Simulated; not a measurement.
S2+, configuration [He] 2s2 2p5.75 3s2 3p2 4p0.25 (fractional occupations, a model configuration). All-electron calculation, Dirac Kohn-Sham, PW91, spin-unpolarised, spherical densities, finite nucleus; open shells fill j = l - 1/2 first; Fermi nuclear charge, rms radius 3.2611 fm. Program: a radial shooting solver on a logarithmic mesh with Libxc functionals.

Radial electron density D(r) = 4 pi r^2 rho(r):

```
   r/bohr * D(r) (the largest magnitude, 18.4, reaches the edge; | marks zero)
 0.004108 | *
 0.004669 | *
  0.00535 |  *
 0.006129 |  *
 0.007022 |   *
 0.007981 |    *
 0.009143 |     *
  0.01048 |       *
    0.012 |         *
  0.01364 |           *
  0.01563 |              *
   0.0179 |                  *
  0.02051 |                     *
  0.02331 |                         *
  0.02671 |                              *
   0.0306 |                                   *
  0.03506 |                                        *
  0.03985 |                                            *
  0.04565 |                                                 *
   0.0523 |                                                    *
  0.05992 |                                                      *
  0.06865 |                                                      *
  0.07802 |                                                     *
  0.08939 |                                                  *
   0.1024 |                                              *
   0.1173 |                                         *
   0.1334 |                                     *
   0.1528 |                                   *
    0.175 |                                   *
   0.2005 |                                     *
   0.2279 |                                         *
   0.2611 |                                              *
   0.2992 |                                                  *
   0.3428 |                                                   *
   0.3896 |                                                 *
   0.4463 |                                           *
   0.5113 |                                   *
   0.5858 |                          *
   0.6658 |                  *
   0.7628 |            *
    0.874 |         *
    1.001 |        *
    1.147 |        *
    1.304 |        *
    1.494 |        *
    1.711 |       *
    1.961 |     *
    2.228 |   *
    2.553 | *
    2.925 |*
    3.351 |*
    3.809 *
    4.364 *
    4.999 *
    5.727 *
     6.51 *
    7.458 *
    8.544 *
    9.789 *
    11.13 *
```

D(r) has 3 maxima, at r = 0.0654, 0.337, 1.32 bohr, and minima at 0.164, 1.02 bohr, inside which lie 2.18, 10.16 electrons.

Run time: the run behind this took 0.09 s of wall time on one thread of Arm Neoverse V2. The host was shared with other jobs.
